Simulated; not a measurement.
Reactions of CH$_{6}$BFSSi (`FC[SiH2]BS`).

Gas-phase electronic energies from the program, PBE0-D4/def2-TZVP geometries. CBS: MP2 limit from def2 TZ/QZ plus the TZ coupled-cluster correction, frozen cores. This one scheme is used for every species, atoms too. Functionals use def2-TZVPP. No spin–orbit coupling; open shells (•) take unrestricted orbitals. Spin–orbit coupling would lower the free atoms: a little for B, C, F, S, Si. def2 core potentials past Kr. Bonds to I, Se are less sure, by a few kJ/mol each and by 10 to 20 or more in all where they break to atoms, as the def2 sets lack core-valence functions. Scalar relativity is left out up to krypton. One conformer a species, not always the lowest.

| reaction | PBE0-D4 (eV) | ωB97M-V (eV) | CCSD/CBS(def2) (eV) | CCSD(T)/CBS(def2) (eV) |
| --- | --- | --- | --- | --- |
| `FC[SiH2]BS` + H₂Se → `SB[SiH2][SeH]` + `CF` | -0.92 | -0.86 | -0.92 | -0.93 |
| `FC[SiH2]BS` + `O[SiH3]` → `O[SiH2][SiH2]CF` + `BS` | -0.09 | -0.05 | -0.05 | -0.04 |
| `FC[SiH2]BS` + CH₄ → `C[SiH2]BS` + `CF` | -0.16 | -0.14 | -0.18 | -0.17 |
| `FC[SiH2]BS` → `C[SiH2]B(F)S` | -2.40 | -2.43 | -2.44 | -2.44 |
| `FC[SiH2]BS` + SiH₄ → `[SiH3][SiH2]BS` + `CF` | -0.44 | -0.27 | -0.33 | -0.35 |
| `FC[SiH2]BS` → B• + C• + F• + 6 H• + S• + Si• | 38.56 | 38.67 | 37.88 | 38.42 |
| `FC[SiH2]BS` + HI → `FC[SiH2]I` + `BS` | -0.98 | -1.04 | -1.06 | -1.05 |
| `FC[SiH2]BS` + HCl → `SBCl` + `FC[SiH3]` | -0.94 | -1.02 | -0.98 | -0.96 |
| `FC[SiH2]BS` + CH₃NH₂ → `CNBS` + `FC[SiH3]` | -1.34 | -1.44 | -1.40 | -1.38 |
| `FC[SiH2]BS` → `BSC(F)[SiH3]` | 0.34 | 0.26 | 0.30 | 0.28 |

Largest T1 diagnostic: 0.016, for `[SiH3][SiH2]BS`.

Wall times of runs on species here (2 to 12 atoms): PBE0-D4/def2-TZVPP single point (20 runs), 0.2 to 4.3 s each; wB97M-V/def2-TZVPP single point (20 runs), 0.8 to 16 s each; PBE0-D4/def2-TZVP relaxation (20 runs), 0.65 to 64 s each; PBE0-D4/def2-TZVP vibrational analysis (16 runs), 1.5 s to 2.7 min each. They ran on 2 to 4 threads of various AMD EPYC, Arm Neoverse and Intel Xeon processors (where recorded). Some hosts were shared with other jobs. The program was a development build.
